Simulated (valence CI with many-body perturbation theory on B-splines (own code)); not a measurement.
Values are calculated unless marked as measured or tabulated.
## A CI+MBPT run for Lr XXXI

Level of theory: configuration interaction combined with many-body perturbation theory (CI+MBPT): five valence electrons over a frozen Dirac-Fock core [Xe] 4f14, radial functions for each j: 6 s, 6 p, 5 d, 5 f, 1 g, with the one-electron correlation potential Σ1 (screened to all orders), the two-electron term Σ2, the three-electron term Σ3, Breit, model QED; selected single and double excitations, second order for the rest, scaled by the run's own slope (own B-spline code, finite nucleus).

Command, and the settings that its task file holds:

```sh
python run_cv.py task.json out
```

```
atom Lr  Z=103  mass_number=266  rms_radius_fm=5.9465
core [Xe] 4f14
valence 5d5
avg = 1
basis = S
breit = 1
cap = 10000
capref = 1200
cscale = 1
de = 0.0
dress = 0
ecut = 204.17
eps = 2e-08
extrap = 1
h = 0.27
hh = 1
l2 = 3
lcore = 6
maxit = 60
n2 = 5
natural = 1
nlev = 21
nno = [3, 3, 3, 3, 1]
nroot = 26
nsp = [3, 3, 2, 2, 0]
pt2 = 1
qed = 1
rpa = 1
s1 = 1
s2 = 1
s3 = 1
screen = 1
tol = 2e-05
whole = 1
```

It took 71 s on 1 thread of Arm Neoverse V2, with other jobs on the host.

Log. The first blocks belong to the next ion, which gives the ionisation energy. Fields: 2J, parity (1 odd), roots, reference size, generating configurations, candidates as configurations/state functions, variational space P, stored matrix elements, Davidson steps; e2 is the range of second-order energies in hartree. The first line gives the box (bohr), its intervals, the orbitals and the steps of their self-consistent field. Window is the range of levels sought, series limit the energy at which the first omitted orbital would enter, core excitation an estimate of the first excitation out of the core, left out the lowest levels not solved, and shifts from estimates the range by which levels moved from their first estimate, all in cm⁻¹.

```
rmax 6.1 intervals 59 orbitals 40 references ['5d5', '5d4 5f', '5d4 6s', '5d4 6p', '5d3 5f2'] scf 5 t 1.3
2J=0 par=0 roots 2 ref 7 generators 4 cand 1152/2061 P 593/998 nnz 0 it 0
2J=0 par=0 roots 2 ref 7 generators 11 cand 4319/10156 P 1075/2042 nnz 0 it 5
   second order: generators 18 cand 6821/15999 e2 -0.00002 -0.00001
reference levels 446, estimated 32, window 391447 1/cm; series limit 2772334, core excitation 1066626
2J=5 par=0 roots 7 ref 24 generators 11 cand 5705/162533 P 298/3503 nnz 2.9e+06 it 5
2J=5 par=0 roots 7 ref 24 generators 16 cand 7657/218382 P 772/9993 nnz 2.1e+07 it 7
   second order: generators 31 cand 11583/368507 e2 -0.00080 -0.00033
2J=7 par=0 roots 6 ref 20 generators 9 cand 5696/176716 P 246/3437 nnz 3e+06 it 4
2J=7 par=0 roots 6 ref 20 generators 15 cand 7662/240898 P 647/9990 nnz 2.1e+07 it 8
   second order: generators 27 cand 11645/424053 e2 -0.00098 -0.00052
2J=3 par=0 roots 5 ref 19 generators 8 cand 5689/124660 P 332/3499 nnz 2.8e+06 it 4
2J=3 par=0 roots 5 ref 19 generators 12 cand 7615/165640 P 924/9994 nnz 2e+07 it 7
   second order: generators 26 cand 10217/238872 e2 -0.00036 -0.00025
2J=11 par=0 roots 3 ref 7 generators 7 cand 5464/145013 P 345/3490 nnz 3e+06 it 4
2J=11 par=0 roots 3 ref 7 generators 13 cand 6403/177678 P 887/9990 nnz 2.1e+07 it 5
   second order: generators 22 cand 10349/373197 e2 -0.00020 -0.00019
2J=9 par=0 roots 4 ref 14 generators 7 cand 5612/169006 P 291/3500 nnz 3.1e+06 it 5
2J=9 par=0 roots 4 ref 14 generators 13 cand 7559/234174 P 732/10000 nnz 2.2e+07 it 8
   second order: generators 22 cand 9370/343566 e2 -0.00045 -0.00032
2J=1 par=0 roots 3 ref 13 generators 7 cand 5465/66813 P 527/3500 nnz 2.7e+06 it 4
2J=1 par=0 roots 3 ref 13 generators 13 cand 7316/88083 P 1471/9992 nnz 1.4e+07 it 5
   second order: generators 22 cand 9566/124330 e2 -0.00008 -0.00006
2J=13 par=0 roots 1 ref 3 generators 2 cand 3013/78515 P 371/3473 nnz 3.4e+06 it 4
2J=13 par=0 roots 1 ref 3 generators 6 cand 5812/139163 P 864/7661 nnz 1.3e+07 it 5
   second order: generators 11 cand 7098/209879 e2 -0.00009 -0.00009
left out: unestimated 573108, estimated 529988, shifts from estimates -251 to 21
operators 5.0
```

The Davidson iterations converged. The settings are bad on purpose, so the numbers may not be properties of the ion.

No measured spectrum was set against this ion. As an estimate, large intervals hold to a few tenths of a per cent, small ones and those within an open d or f shell to about a per cent. Only levels of the ground parity were solved; by the run's estimate the other parity begins above the list, which can be wrong where configurations are misplaced.

* Valence energy: -187.1996 hartree
* Ionisation energy: 923.88 eV (NIST: 922 ± 4 eV (theoretical))
* Reference configurations for the orbitals: 5d5, 5d4 5f, 5d4 6s, 5d4 6p, 5d3 5f2
* Radial orbitals: 40
* Box radius: 6.079 bohr
* Largest variational space: 10000
* Lowest levels: (5d3/2^4 5d5/2) J=5/2 0.000, (5d3/2^3 5d5/2^2) J=5/2 [a] 18.886, (5d3/2^3 5d5/2^2) J=7/2 [a] 22.122, (5d3/2^3 5d5/2^2) J=3/2 [a] 22.530, (5d3/2^3 5d5/2^2) J=11/2 22.945, (5d3/2^3 5d5/2^2) J=9/2 24.092, (5d3/2^3 5d5/2^2) J=5/2 [b] 24.984, (5d3/2^3 5d5/2^2) J=1/2 25.916, (5d3/2^3 5d5/2^2) J=7/2 [b] 26.160, (5d3/2^3 5d5/2^2) J=3/2 [b] 30.828, (5d3/2^2 5d5/2^3) J=5/2 [a] 40.764, (5d3/2^2 5d5/2^3) J=7/2 [a] 43.200, (5d3/2^2 5d5/2^3) J=11/2 43.750, (5d3/2^2 5d5/2^3) J=9/2 [a] 44.087 eV

Levels are named by their leading jj configuration (3d3/2^4 stands for four electrons in 3d with j = 3/2), which in mixed levels can hold well under half, so a name can repeat and another be missing. Letters in brackets count levels of one name in rising energy.
